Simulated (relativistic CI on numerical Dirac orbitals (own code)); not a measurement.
Radial parameters of Fr⁸⁰⁺

Method of calculation: Dirac-Coulomb-Breit CI, separate exchange-only KLI orbitals for each configuration, QED by a radiative potential, unscaled Slater integrals (own radial code, finite nucleus).

Slater integrals F^k, G^k are unscaled and averaged over j, outside the closed core 1s2; ζ comes from projecting the Hamiltonian with its Breit term on Σ l·s of the shell.

- 2s²2p³: F^2(2p,2p) = 1.6977e+06, ζ(2p) = 1.6404e+07 cm⁻¹; <r>(2p) = 0.05451, <r^2>(2p) = 0.003654 (bohr units).
- 2s2p⁴: F^2(2p,2p) = 1.6966e+06, G^1(2s,2p) = 1.8684e+06, ζ(2p) = 1.6381e+07 cm⁻¹; <r>(2s) = 0.05988, <r^2>(2s) = 0.0043, <r>(2p) = 0.05454, <r^2>(2p) = 0.003659 (bohr units).
- 2p⁵: ζ(2p) = 1.6359e+07 cm⁻¹; <r>(2p) = 0.0546, <r^2>(2p) = 0.003666 (bohr units).

Averages of the first 10 configurations, taken without configuration mixing, which lowers the lowest level and can move excited configurations by several eV; other configurations of the list can lie among them:

```tsv
Configuration	Parity	States	Average energy above the lowest level (eV)
2s²2p³	odd	20	3038.1
2s2p⁴	even	30	5551.0
2p⁵	odd	6	8141.2
2s²2p²3s	even	30	16205.1
2p⁴3s	even	30	21228.6
2s²2p²3p	odd	90	16944.0
2p⁴3p	odd	90	21951.1
2s²2p²3d	even	150	17490.7
2p⁴3d	even	150	22498.3
2s2p³3s	odd	80	18678.0
```

Cost: the run behind this took 0.92 s (wall time) on one thread (processor not recorded).
